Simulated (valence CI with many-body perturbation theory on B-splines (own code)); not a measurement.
**Sg XLI: electric-dipole lines**

Level of theory: relativistic CI+MBPT: six valence electrons over a frozen Dirac-Fock core [Kr] 4d10 4f14, a basis of 9 s, 9 p, 8 d, 6 f, 3 g, 1 h functions for each j, with the one-electron correlation potential Σ1, the two-electron term Σ2, the three-electron term Σ3, Breit, model QED; selected CI, second order for the rest, scaled by the run's own slope (own B-spline code, finite nucleus).

The last digits are not significant, and no measured levels were compared; by estimate large intervals hold to a few tenths of a per cent, small ones and those within an open d or f shell to about a per cent. The list stops below the first excitations out of the core. The start configuration was taken from a lighter ion of the sequence.

Lines 1 to 37 of 37 in falling wavelength, among levels below 2474500 cm⁻¹, chosen from the strongest by gf and those to the six lowest levels. Wavelengths and rates use the calculated energies. Electric multipoles are in the length gauge with retardation, E1 and E2 with the static RPA response of the core. Weak lines are less certain than strong ones. Lines between different terms over intervals too small for the method are left out, as are lines whose strength nearly cancels. The highest levels of a list are the least certain.

Levels are named by their leading jj configuration (3d3/2^4 stands for four electrons in 3d with j = 3/2), which in mixed levels can hold well under half, so a name can repeat and another be missing.

```tsv
λ vac (Å)	Upper	Lower	A (s⁻¹)	log gf	Branch %
12050	(5s^2 5p1/2^2 5p3/2 5d5/2) J=2	(5s^2 5p1/2 5p3/2^3) J=2	6.39e+01	-5.16	0.0
2865	(5s^2 5p1/2^2 5p3/2 5d5/2) J=2	(5s^2 5p1/2 5p3/2^3) J=1	2.39e+03	-4.83	0.0
1498	(5s^2 5p1/2^2 5d3/2^2) J=2	(5s 5p1/2^2 5p3/2^3) J=1	2.97e+02	-6.30	0.0
1371	(5s^2 5p1/2^2 5p3/2 5d5/2) J=3	(5s^2 5p1/2 5p3/2^3) J=2	1.03e+03	-5.69	0.0
1036	(5s^2 5p1/2^2 5p3/2 5d5/2) J=1	(5s^2 5p1/2 5p3/2^3) J=2	6.48e+04	-4.50	0.0
815.7	(5s^2 5p1/2^2 5d3/2^2) J=0	(5s 5p1/2^2 5p3/2^3) J=1	1.57e+04	-5.81	0.0
812.3	(5s^2 5p1/2^2 5p3/2 5d5/2) J=1	(5s^2 5p1/2 5p3/2^3) J=1	3.02e+02	-7.05	0.0
686.6	(5s^2 5p1/2^2 5d3/2^2) J=2	(5s 5p1/2^2 5p3/2^3) J=2	2.16e+03	-6.12	0.0
436.0	(5s^2 5p1/2 5p3/2^3) J=1	(5s^2 5p1/2^2 5p3/2 5d3/2) J=1	5.24e+04	-5.35	0.1
424.0	(5s^2 5p1/2 5p3/2^3) J=1	(5s^2 5p1/2^2 5p3/2 5d3/2) J=0	2.62e+05	-4.67	0.4
395.5	(5s^2 5p1/2 5p3/2^3) J=1	(5s^2 5p1/2^2 5p3/2 5d3/2) J=2	2.44e+05	-4.76	0.4
394.3	(5s^2 5p1/2 5p3/2^3) J=2	(5s^2 5p1/2^2 5p3/2 5d3/2) J=3	2.67e+05	-4.51	0.6
390.7	(5s^2 5p1/2 5p3/2^3) J=2	(5s^2 5p1/2^2 5p3/2 5d3/2) J=1	1.50e+06	-3.77	3.3
357.8	(5s^2 5p1/2 5p3/2^3) J=2	(5s^2 5p1/2^2 5p3/2 5d3/2) J=2	3.73e+05	-4.45	0.8
126.9	(5s 5p1/2^2 5p3/2^3) J=2	(5s^2 5p1/2 5p3/2^3) J=2	1.53e+10	-0.73	1.3
122.7	(5s 5p1/2^2 5p3/2^3) J=2	(5s^2 5p1/2 5p3/2^3) J=1	1.88e+10	-0.67	1.6
119.4	(5s^2 5p1/2^2 5d3/2^2) J=2	(5s^2 5p1/2^2 5p3/2 5d5/2) J=1	1.90e+08	-2.69	0.2
116.1	(5s^2 5p1/2^2 5d3/2^2) J=2	(5s^2 5p1/2^2 5p3/2 5d5/2) J=3	1.72e+08	-2.76	0.2
115.3	(5s 5p1/2^2 5p3/2^3) J=1	(5s^2 5p1/2 5p3/2^3) J=2	4.80e+10	-0.54	2.0
112.0	(5s^2 5p1/2^2 5d3/2^2) J=0	(5s^2 5p1/2^2 5p3/2 5d5/2) J=1	1.34e+08	-3.60	0.1
111.9	(5s 5p1/2^2 5p3/2^3) J=1	(5s^2 5p1/2 5p3/2^3) J=1	9.32e+09	-1.28	0.4
108.0	(5s^2 5p1/2^2 5d3/2^2) J=2	(5s^2 5p1/2^2 5p3/2 5d5/2) J=2	3.31e+07	-3.54	0.0
86.23	(5s^2 5p1/2^2 5p3/2 5d3/2) J=1	(5s^2 5p1/2^2 5p3/2^2) J=0	1.69e+10	-1.25	25.4
84.21	(5s^2 5p1/2^2 5d3/2^2) J=2	(5s^2 5p1/2^2 5p3/2 5d3/2) J=3	2.20e+10	-0.93	27.5
84.04	(5s^2 5p1/2^2 5d3/2^2) J=2	(5s^2 5p1/2^2 5p3/2 5d3/2) J=1	2.88e+10	-0.82	36.0
83.79	(5s^2 5p1/2^2 5p3/2 5d3/2) J=2	(5s^2 5p1/2^2 5p3/2^2) J=2	2.65e+10	-0.86	100.0
82.42	(5s^2 5p1/2^2 5d3/2^2) J=2	(5s^2 5p1/2^2 5p3/2 5d3/2) J=2	2.88e+10	-0.83	36.0
82.17	(5s^2 5p1/2^2 5p3/2 5d3/2) J=1	(5s^2 5p1/2^2 5p3/2^2) J=2	4.95e+10	-0.82	74.6
82.01	(5s^2 5p1/2^2 5p3/2 5d3/2) J=3	(5s^2 5p1/2^2 5p3/2^2) J=2	4.16e+09	-1.53	100.0
80.28	(5s^2 5p1/2^2 5d3/2^2) J=0	(5s^2 5p1/2^2 5p3/2 5d3/2) J=1	1.02e+11	-1.01	99.9
67.51	(5s^2 5p1/2^2 5p3/2 5d5/2) J=2	(5s^2 5p1/2^2 5p3/2^2) J=2	3.57e+11	0.09	100.0
66.13	(5s^2 5p1/2^2 5p3/2 5d5/2) J=1	(5s^2 5p1/2^2 5p3/2^2) J=0	5.87e+11	0.06	89.1
64.69	(5s^2 5p1/2^2 5p3/2 5d5/2) J=3	(5s^2 5p1/2^2 5p3/2^2) J=2	1.08e+12	0.68	100.0
63.72	(5s^2 5p1/2^2 5p3/2 5d5/2) J=1	(5s^2 5p1/2^2 5p3/2^2) J=2	7.17e+10	-0.88	10.9
44.22	(5s 5p1/2^2 5p3/2^3) J=2	(5s^2 5p1/2^2 5p3/2^2) J=2	1.17e+12	0.23	97.2
43.81	(5s 5p1/2^2 5p3/2^3) J=1	(5s^2 5p1/2^2 5p3/2^2) J=0	7.63e+11	-0.18	31.4
42.73	(5s 5p1/2^2 5p3/2^3) J=1	(5s^2 5p1/2^2 5p3/2^2) J=2	1.61e+12	0.12	66.2
```

Question: How does gf follow from A for the line at 12050 Å?

Answer: gf = 1.4992 × (2J+1)_upper × A / σ², with σ = 8296 cm⁻¹ and 2J+1 = 5: gf = 6.96e-06.

Run time: the calculation behind this took 7.7 min of wall time on one thread of Intel Xeon at 2.3 GHz. The host was shared with other jobs, which can slow a run.
